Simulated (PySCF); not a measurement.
# Worked example: chemical shift, span and skew from a shielding tensor

B(H)(Me)2(SH2) (C₂H₉BS), SMILES CBC.S (of its parts, which are bonded in the computed structure), neutral, multiplicity 1. Atoms are numbered in the order given.

```xyz
13

B      0.6681     0.3568    -0.2090
H      1.6531    -0.3192    -0.5288
C      0.8002     1.1031     1.2127
H      1.5281     1.9344     1.0833
H      1.1948     0.4735     2.0378
H     -0.1456     1.5750     1.5609
C     -0.0411     1.1583    -1.4075
H      0.6173     2.0086    -1.6937
H     -1.0182     1.6081    -1.1212
H     -0.1963     0.5638    -2.3336
S     -0.5549    -1.2961     0.2400
H     -1.7873    -0.7182     0.3835
H     -0.8623    -1.7399    -1.0140
```
Charge 0, spin multiplicity 1.

Coordinates come from a PBE-D3(BJ)/def2-SVP optimisation. The structure was generated by enumeration; whether it is a known compound was not checked.

GIAO shieldings from PBE/pcSseg-1 in PySCF, non-relativistic, no solvent. The symmetric part of the tensor of C3 has the principal values 164.6, 168.5, 180.6 ppm. The same nucleus in TMS has σ = 182.0 ppm at this level (PySCF, at its B3LYP-D3(BJ)/def2-TZVP geometry).

**Question.** Work out the isotropic shielding, the ¹³C shift against TMS, the span and the skew.

**Answer.** 
σ(iso) = (σ11 + σ22 + σ33)/3 = 171.2 ppm. δ = σ(ref) − σ(iso) = 182.0 − (171.2) = 10.8 ppm.
Span Ω = σ33 − σ11 = 16.0 ppm. Skew κ = 3(σ(iso) − σ22)/Ω = 0.51. Tumbling in solution averages the tensor to δ; in a static solid the shielding alone would spread this spin-1/2 line over Ω.
